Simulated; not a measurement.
Born–Oppenheimer molecular dynamics of C3H9BFOP (16 atoms, charge 0, multiplicity 1). It starts from a relaxed structure.

Theory: RKS PBE-D4/STO-3G.

```
ensemble             : NVT, Langevin thermostat
time step            : 0.5 fs
steps asked          : 266
set temperature      : 1000 K
friction             : 0.05 /fs
temperature schedule : 66 steps to 1000 K, then 200 steps to 250 K
seed                 : 107601
```

Frames 5 fs apart, positions in Å, forces in eV/Å.

Velocities at 60 fs (Å/ps):

```
C -10.80 5.93 -2.35
C 8.31 -2.69 5.76
C 6.59 -0.72 5.61
O -5.10 0.37 -13.80
B 0.95 -3.09 -6.33
F -13.13 5.56 1.82
P -3.56 1.85 2.03
H 24.14 2.50 3.44
H 12.01 -29.52 -43.52
H -15.06 -42.75 3.31
H -14.33 -4.27 -38.37
H -28.20 0.75 -22.88
H 6.04 10.97 -18.06
H -29.12 -30.59 -14.87
H 61.91 -6.03 -2.94
H -31.90 13.65 1.78
```

```xyz
16
Properties=species:S:1:pos:R:3:forces:R:3 time_fs=60 energy_less_start_eV=1.428 T=726
C 0.068 -1.692 -0.308 -0.59 -2.28 -2.72
C -0.141 -0.256 0.207 -0.62 1.07 -0.82
C 1.296 0.422 0.231 1.53 1.40 3.42
O 2.430 -0.512 0.627 -1.07 0.52 -0.74
B -1.001 0.661 -0.836 0.58 -2.07 -0.79
F -1.233 0.179 -2.076 0.11 0.75 1.10
P -1.546 2.320 -0.194 -1.82 0.97 0.36
H -0.790 -2.483 -0.146 1.68 1.80 -0.24
H 0.340 -1.650 -1.430 -1.88 0.42 0.74
H 1.052 -2.143 -0.138 0.41 -0.19 2.28
H -0.754 -0.087 1.133 1.08 -0.97 0.28
H 1.500 0.909 -0.731 0.58 -0.29 -0.85
H 1.435 1.305 1.020 -1.20 -1.32 -1.46
H 2.099 -0.656 1.603 0.26 -0.29 0.03
H -1.298 2.056 1.179 0.38 -0.13 -0.14
H -2.880 1.762 0.000 0.57 0.64 -0.43
16
Properties=species:S:1:pos:R:3:forces:R:3 time_fs=65 energy_less_start_eV=1.321 T=810
C 0.028 -1.696 -0.341 4.06 -0.79 0.25
C -0.101 -0.235 0.227 -2.65 -0.84 -1.89
C 1.320 0.439 0.265 -0.18 -0.19 -2.24
O 2.392 -0.533 0.572 0.45 1.60 -1.73
B -1.012 0.620 -0.878 0.83 0.85 2.87
F -1.294 0.209 -2.069 -0.24 -0.77 -1.53
P -1.557 2.326 -0.182 0.57 0.49 -0.85
H -0.667 -2.435 -0.064 -2.91 -0.76 0.35
H 0.187 -1.722 -1.447 -0.37 0.19 0.40
H 0.942 -2.290 0.069 -0.60 1.74 -0.56
H -0.807 -0.201 1.123 1.69 -0.24 -0.12
H 1.455 0.879 -0.797 0.63 -1.10 1.01
H 1.287 1.365 0.837 0.17 0.71 1.47
H 2.033 -0.839 1.450 -0.47 -0.82 1.97
H -1.030 2.017 1.108 -0.87 -0.01 -0.03
H -2.893 1.879 -0.059 -0.11 -0.07 0.64
16
Properties=species:S:1:pos:R:3:forces:R:3 time_fs=70 energy_less_start_eV=1.440 T=705
C 0.039 -1.737 -0.349 -3.49 0.06 0.74
C -0.101 -0.231 0.185 -1.01 -1.57 -1.64
C 1.325 0.470 0.291 -1.19 -1.10 1.36
O 2.363 -0.550 0.521 -0.22 -0.14 2.43
B -1.015 0.586 -0.867 -0.36 1.89 1.20
F -1.335 0.225 -2.099 0.30 -0.52 0.17
P -1.548 2.341 -0.163 2.60 0.08 -1.52
H -0.841 -2.407 0.048 0.97 1.63 -1.06
H 0.012 -1.770 -1.490 0.89 -0.35 1.44
H 0.829 -2.145 0.247 2.08 -0.94 -0.62
H -0.574 -0.288 1.196 0.21 0.22 -0.27
H 1.632 0.721 -0.691 0.33 1.65 -2.23
H 1.161 1.410 0.958 1.02 -1.23 -0.51
H 1.998 -1.026 1.411 0.67 0.68 -0.91
H -1.010 1.912 1.075 -1.14 0.24 0.47
H -2.857 1.971 -0.122 -1.65 -0.62 0.94
16
Properties=species:S:1:pos:R:3:forces:R:3 time_fs=75 energy_less_start_eV=1.457 T=639
C 0.035 -1.794 -0.362 2.59 2.33 1.56
C -0.112 -0.270 0.109 1.43 -0.56 -0.01
C 1.326 0.483 0.320 1.42 -2.14 -4.47
O 2.361 -0.558 0.500 0.84 1.16 -0.52
B -1.016 0.595 -0.842 -1.62 0.86 -2.68
F -1.381 0.221 -2.164 1.19 0.69 3.66
P -1.533 2.367 -0.139 -0.66 -1.37 -0.69
H -0.870 -2.174 0.048 -1.17 -1.76 0.46
H 0.023 -1.823 -1.452 0.31 -0.45 -0.51
H 1.022 -2.180 0.143 -2.01 0.17 -1.40
H -0.378 -0.314 1.183 -1.08 0.01 -0.08
H 1.767 0.819 -0.732 -1.40 0.48 1.99
H 1.231 1.315 1.039 0.21 0.31 0.50
H 2.104 -1.065 1.329 -0.65 -0.48 1.72
H -1.141 1.882 1.145 -0.70 0.35 0.08
H -2.950 1.935 -0.097 1.30 0.40 0.39
16
Properties=species:S:1:pos:R:3:forces:R:3 time_fs=80 energy_less_start_eV=1.326 T=920
C 0.060 -1.808 -0.380 -3.12 -0.68 -1.68
C -0.103 -0.322 0.025 0.74 1.82 1.86
C 1.347 0.443 0.266 0.37 -0.84 0.74
O 2.388 -0.558 0.497 0.56 -1.17 1.08
B -1.074 0.618 -0.839 -0.67 -0.82 -3.45
F -1.399 0.219 -2.178 0.82 1.19 3.91
P -1.539 2.373 -0.126 1.16 -0.58 -0.17
H -0.919 -2.277 0.111 2.65 0.03 -1.30
H 0.090 -2.020 -1.518 -0.90 0.82 1.38
H 1.017 -2.240 -0.131 0.84 -0.46 1.56
H -0.437 -0.303 1.119 -0.26 -0.32 -1.11
H 1.716 0.970 -0.611 0.09 0.35 -1.27
H 1.424 1.228 1.089 -1.19 -0.52 -0.24
H 2.118 -1.041 1.423 0.02 1.08 -1.29
H -1.315 1.870 1.171 0.44 0.29 0.35
H -2.857 2.058 0.086 -1.57 -0.19 -0.37
16
Properties=species:S:1:pos:R:3:forces:R:3 time_fs=85 energy_less_start_eV=1.537 T=925
C 0.059 -1.840 -0.422 3.27 -0.64 -0.05
C -0.088 -0.353 -0.046 -0.32 2.21 0.83
C 1.384 0.398 0.210 -1.26 2.32 -2.02
O 2.426 -0.530 0.499 1.35 -1.05 -1.19
B -1.159 0.608 -0.904 1.87 -0.58 0.58
F -1.392 0.229 -2.148 -0.62 0.34 -0.15
P -1.555 2.353 -0.108 -1.92 -1.24 1.54
H -0.599 -2.434 0.133 -2.64 -1.23 0.91
H -0.004 -2.073 -1.482 -0.46 0.13 -0.75
H 1.026 -2.390 -0.098 -0.52 1.81 -0.43
H -0.595 -0.278 0.941 0.40 -0.59 0.42
H 1.604 1.133 -0.667 0.20 -1.65 0.74
H 1.465 1.070 1.090 -1.62 0.69 0.35
H 1.993 -0.775 1.378 0.41 -1.21 1.37
H -1.398 1.872 1.271 0.50 0.38 -1.14
H -3.008 2.123 0.163 1.39 0.33 -1.00
16
Properties=species:S:1:pos:R:3:forces:R:3 time_fs=90 energy_less_start_eV=1.875 T=828
C 0.096 -1.889 -0.442 -2.67 -1.53 0.45
C -0.072 -0.351 -0.098 -1.57 -0.10 0.63
C 1.389 0.379 0.168 -3.36 0.57 0.69
O 2.454 -0.516 0.493 -0.39 -1.25 2.10
B -1.240 0.561 -0.952 3.67 1.73 6.86
F -1.377 0.238 -2.129 -1.88 -1.26 -6.37
P -1.590 2.328 -0.099 1.62 -0.76 -0.67
H -0.542 -2.655 0.211 0.45 2.24 -1.40
H -0.152 -2.104 -1.516 0.28 0.03 0.51
H 1.058 -2.313 -0.207 1.78 0.41 -0.24
H -0.674 -0.312 0.839 0.99 -0.37 0.80
H 1.563 1.005 -0.705 0.92 0.48 -0.68
H 1.183 1.005 1.084 0.09 0.59 -0.71
H 1.983 -0.769 1.443 1.77 -0.37 -1.56
H -1.316 1.963 1.266 -0.40 -0.17 -0.63
H -2.958 2.327 0.016 -1.30 -0.25 0.21
16
Properties=species:S:1:pos:R:3:forces:R:3 time_fs=95 energy_less_start_eV=1.472 T=648
C 0.096 -1.964 -0.432 3.15 4.02 -3.35
C -0.075 -0.342 -0.129 -1.60 -2.98 1.31
C 1.317 0.374 0.144 -0.11 0.02 -0.86
O 2.496 -0.494 0.485 -0.61 0.78 -0.80
B -1.228 0.529 -0.899 1.83 0.89 0.00
F -1.375 0.215 -2.174 -1.06 0.20 -0.40
P -1.613 2.307 -0.112 1.02 -0.83 -0.61
H -0.518 -2.603 0.119 -1.29 -1.48 2.07
H -0.165 -2.122 -1.490 -0.12 -0.17 -0.31
H 1.231 -2.165 -0.400 -1.62 -0.08 0.62
H -0.616 -0.389 0.838 0.65 0.01 0.84
H 1.625 0.932 -0.829 -0.11 -0.61 1.62
H 0.953 1.080 0.941 1.31 0.47 -0.07
H 2.261 -0.959 1.382 -0.63 0.28 0.14
H -1.265 1.964 1.246 -0.86 0.03 -0.56
H -3.025 2.442 -0.030 0.07 -0.55 0.36
16
Properties=species:S:1:pos:R:3:forces:R:3 time_fs=100 energy_less_start_eV=1.545 T=600
C 0.125 -1.977 -0.441 -2.63 1.94 -0.82
C -0.109 -0.355 -0.140 0.34 -3.77 3.88
C 1.269 0.349 0.112 1.49 -0.77 0.00
O 2.527 -0.458 0.451 -1.36 -0.27 0.66
B -1.172 0.504 -0.877 -0.80 1.05 -3.13
F -1.396 0.216 -2.223 -0.09 0.61 2.70
P -1.621 2.280 -0.137 -1.62 -0.10 -1.42
H -0.512 -2.638 0.249 1.43 0.90 -0.49
H -0.247 -2.196 -1.463 0.08 0.00 -0.04
H 1.201 -2.108 -0.467 0.87 -0.67 0.64
H -0.435 -0.385 0.959 -0.32 -0.18 -1.01
H 1.587 0.837 -0.799 0.64 0.50 -1.23
H 1.013 1.178 0.788 0.46 0.41 0.96
H 2.336 -1.077 1.327 -0.55 1.45 -1.32
H -1.413 2.032 1.208 -0.05 -0.50 0.89
H -3.130 2.377 -0.024 2.12 -0.60 -0.26
16
Properties=species:S:1:pos:R:3:forces:R:3 time_fs=105 energy_less_start_eV=0.989 T=726
C 0.133 -1.937 -0.480 1.24 0.71 -1.09
C -0.138 -0.426 -0.106 1.49 -0.15 1.26
C 1.259 0.336 0.067 2.25 1.18 -1.30
O 2.529 -0.421 0.427 -1.75 -0.23 0.14
B -1.141 0.498 -0.921 -1.11 0.72 -1.89
F -1.429 0.248 -2.255 0.47 0.32 2.66
P -1.628 2.265 -0.166 1.77 -0.40 0.52
H -0.327 -2.503 0.303 -0.80 -1.24 0.75
H -0.290 -2.235 -1.481 0.41 0.20 0.68
H 1.261 -2.173 -0.422 -1.46 0.48 -0.42
H -0.416 -0.394 0.970 -0.78 -0.47 -0.07
H 1.609 0.775 -0.916 -0.46 -0.13 0.22
H 1.139 1.251 0.733 -0.21 -0.72 0.00
H 2.180 -1.100 1.150 0.09 0.44 -0.04
H -1.533 2.042 1.263 0.35 -0.32 -0.91
H -2.991 2.267 -0.035 -1.51 -0.40 -0.51
16
Properties=species:S:1:pos:R:3:forces:R:3 time_fs=110 energy_less_start_eV=1.042 T=510
C 0.135 -1.887 -0.505 -1.51 -2.59 1.94
C -0.128 -0.490 -0.053 -0.31 4.04 -0.78
C 1.279 0.329 0.003 0.15 -0.51 -0.65
O 2.507 -0.401 0.394 -0.61 -0.57 0.15
B -1.143 0.511 -0.974 0.36 0.06 0.95
F -1.433 0.298 -2.263 0.26 -0.22 0.87
P -1.618 2.256 -0.189 -0.48 -0.08 -0.90
H -0.273 -2.505 0.355 -0.31 -0.25 -1.58
H -0.232 -2.175 -1.488 -0.73 -0.18 -0.38
H 1.155 -2.194 -0.478 2.10 0.22 -0.22
H -0.624 -0.450 0.954 0.71 -0.27 -0.20
H 1.571 0.649 -1.032 -0.56 0.51 0.18
H 1.153 1.200 0.670 -0.23 0.71 0.13
H 2.084 -1.115 1.011 0.29 -0.10 0.46
H -1.617 2.012 1.183 0.45 -0.65 0.58
H -3.049 2.173 -0.163 0.42 -0.12 -0.54
16
Properties=species:S:1:pos:R:3:forces:R:3 time_fs=115 energy_less_start_eV=1.008 T=460
C 0.125 -1.908 -0.504 3.05 -0.68 -1.77
C -0.120 -0.492 -0.038 -0.88 2.22 -3.25
C 1.264 0.301 -0.048 -0.81 1.51 1.80
O 2.474 -0.407 0.389 -0.49 -0.99 0.27
B -1.138 0.520 -0.993 0.84 0.06 2.02
F -1.429 0.339 -2.266 0.14 -0.61 -0.12
P -1.617 2.241 -0.216 -1.02 -0.21 -0.68
H -0.320 -2.560 0.212 -0.46 -1.53 0.74
H -0.216 -2.154 -1.521 -0.42 0.04 -0.15
H 1.285 -2.071 -0.554 -1.99 -0.09 0.36
H -0.662 -0.590 0.886 0.21 0.63 1.70
H 1.496 0.657 -1.074 -0.12 0.18 -0.24
H 1.081 1.231 0.623 0.35 -0.69 -0.80
H 2.034 -1.122 1.018 0.51 0.46 0.02
H -1.616 1.965 1.182 -0.22 -0.45 -0.33
H -3.068 2.083 -0.435 1.32 0.14 0.42
```

Of the whole run (133 fs, mean temperature of the second half 644 K): The schedule's set-point averaged 499 K over the second half and the system 644 K, so it lags behind the ramp. A run of 0.13 ps of so small a system gives no equilibrium averages. Limits of this set-up: minimal basis.

Run time: 7.5 min on 1 thread of Intel(R) Xeon(R) 6975P-C (Granite Rapids), on a shared host, peak memory 0.11 GiB.
